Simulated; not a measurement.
The numbers below are computed, except where a source is named.
Question: The mean radii <r> (bohr) of the occupied orbitals of an atom or ion are listed with their occupations. Code: a radial shooting solver on a logarithmic mesh with Libxc functionals. Model: scalar-relativistic Kohn-Sham, r2SCAN, spin-unpolarised, spherical densities, finite nucleus; meta-GGA in the generalised Kohn-Sham scheme; Fermi nuclear charge, rms radius of each element as measured or else 0.836 A^(1/3) + 0.57 fm.

orbital  occ.      <r>
1s          2  0.01280
2s          2  0.05370
2p          6  0.05065
3s          2   0.1386
3p          6   0.1438
3d         10   0.1312
4s          2   0.2984
4p          6   0.3227
4d         10   0.3339
4f         14   0.3256
5s          2   0.6060
5p          6   0.6736
5d         10   0.7524

Name the element and its charge.

Answer: Z = 96, curium, charge +18: Cm18+ in [Xe] 4f14 5d10. The 1s radius gives Z: for a bare nucleus <r> = (2 gamma + 1)/(2Z) with gamma = sqrt(1 - (Z/c)^2), 0.01264 bohr for Z = 96, and screening makes it slightly larger (0.01280 here). The occupations add up to 78, and the charge is Z minus that.

The run behind this took 0.12 s of wall time on one thread (processor not recorded).
